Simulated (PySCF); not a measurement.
## Electric field gradients and quadrupole coupling constants

Cu(NCMe)(SeMe), C3H6CuNSe (singlet state).
Cartesian coordinates in Å at the PBE0-D3(BJ)/def2-SVP level; atoms count from 1:
```xyz
12
C3H6CuNSe angstrom
Cu     0.281   -0.635   -0.904
N      0.280   -0.650    0.967
C      0.282   -0.674    2.122
C      0.283   -0.704    3.569
H      0.521   -1.718    3.920
H     -0.708   -0.419    3.950
H      1.033   -0.002    3.961
Se     0.309   -0.685   -3.155
C     -0.435    1.098   -3.525
H     -1.445    1.206   -3.106
H     -0.498    1.209   -4.617
H      0.212    1.892   -3.130
```

Field gradients from the PBE0/pcSseg-1 (pcSseg-2 on Cu) density (PySCF, non-relativistic), principal values in atomic units, ordered |Vxx| ≤ |Vyy| ≤ |Vzz|:

```
atom     Vxx     Vyy      Vzz
 Cu1  0.1620  0.6522  -0.8142
  N2  0.2928  0.2940  -0.5867
```

Problem. Find the asymmetry η = (Vxx − Vyy)/Vzz and the couplings χ = eQV/h (234.96 MHz × Q in barn × V in au), with Q(63Cu) = −0.22 b, Q(14N) = 0.02044 b.

Solution. 
```tsv
atom	environment	nucleus	η	χzz (MHz)	χxx (MHz)	χyy (MHz)
Cu1	copper bonded to N and Se	63Cu	0.60	42.09	-8.37	-33.72
N2	nitrogen bonded to C and Cu	14N	0.00	-2.818	1.406	1.412
```

The gradient is axial or nearly so (η below 0.05) at N2. 

Problem. What is Vzz at Cu1 in SI units (1 au = 9.71736 × 10²¹ V/m²)?

Solution. -0.8142 au = -7.912 × 10²¹ V/m².

Problem. What couplings would deuterons (Q(2H) = 0.00286 b) have in place of the hydrogens, at this geometry?

Solution. 
```json
{"atom": "H5", "bonded to": "C4", "bond length (Å)": "1.100", "Vzz (au)": "0.2853", "η": "0.05", "χzz (kHz)": "192"}
{"atom": "H6", "bonded to": "C4", "bond length (Å)": "1.100", "Vzz (au)": "0.2852", "η": "0.05", "χzz (kHz)": "192"}
{"atom": "H7", "bonded to": "C4", "bond length (Å)": "1.100", "Vzz (au)": "0.2854", "η": "0.05", "χzz (kHz)": "192"}
{"atom": "H10", "bonded to": "C9", "bond length (Å)": "1.098", "Vzz (au)": "0.2985", "η": "0.00", "χzz (kHz)": "201"}
{"atom": "H11", "bonded to": "C9", "bond length (Å)": "1.099", "Vzz (au)": "0.2964", "η": "0.02", "χzz (kHz)": "199"}
{"atom": "H12", "bonded to": "C9", "bond length (Å)": "1.098", "Vzz (au)": "0.2984", "η": "0.00", "χzz (kHz)": "201"}
```

Geometry: PBE0-D3(BJ)/def2-SVP; no solvent, vibrations or thermal averaging. The calculation is non-relativistic, for selenium too. The small basis limits the accuracy of the gradients. Field gradients at transition-metal nuclei can change strongly with the functional.

These values come from a run that also computed NMR shieldings. Time: 58 s (with the writing of density and orbital grids); peak memory 1.1 GiB. Hardware: an Intel Xeon Platinum 8375C at 2.90 GHz with one thread, no GPU, on a shared host.
